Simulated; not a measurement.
Input:
A basis named .json is the Basis Set Exchange file of that set.

Input:
```yaml
crystal:
  periodic: [false, false, false]
  atoms:
    - {symbol: C, position_ang: [1.19436928, -1.23983869, -0.97687783]}
    - {symbol: C, position_ang: [0.58112338, -0.55800534, 0.24969902]}
    - {symbol: C, position_ang: [1.55742289, 0.49355212, 0.81896708]}
    - {symbol: C, position_ang: [-0.77412000, 0.04194168, -0.00392411]}
    - {symbol: C, position_ang: [-1.02123302, 0.86804050, -1.22081127]}
    - {symbol: C, position_ang: [-1.68395622, 0.23910443, 1.16070965]}
    - {symbol: H, position_ang: [0.50762633, -1.97018125, -1.40839570]}
    - {symbol: H, position_ang: [1.44782799, -0.51488814, -1.75304410]}
    - {symbol: H, position_ang: [2.11489701, -1.75906943, -0.70303334]}
    - {symbol: H, position_ang: [0.45273997, -1.32445898, 1.02296041]}
    - {symbol: H, position_ang: [1.16263693, 0.95126654, 1.72737877]}
    - {symbol: H, position_ang: [1.73612518, 1.28745749, 0.09009843]}
    - {symbol: H, position_ang: [2.52059447, 0.03819742, 1.06128102]}
    - {symbol: H, position_ang: [-0.56456956, 0.44442501, -2.11636509]}
    - {symbol: H, position_ang: [-2.09149749, 0.98108493, -1.40894526]}
    - {symbol: H, position_ang: [-0.61661704, 1.88815525, -1.11352669]}
    - {symbol: H, position_ang: [-2.73251754, 0.26636642, 0.85163169]}
    - {symbol: H, position_ang: [-1.49254926, 1.19409493, 1.67774703]}
    - {symbol: H, position_ang: [-1.56633489, -0.55121822, 1.90563779]}
basis:
  gaussian:
    orbitals: cc-pVTZ
    fitting: {mean_field: def2-universal-jkfit, correlation: cc-pVTZ-RIFIT.json}
magnetization: {spin_polarized: true, initial_magnetization: 1}
correlation: {method: mp2, electrons: outside_noble_gas}
```

Question: Which total energy does the run end on?

Answer: -235.85558 Eh (RI-MP2/cc-pVTZ). The basis has 362 functions.

It need not be the lowest isomer of its formula.
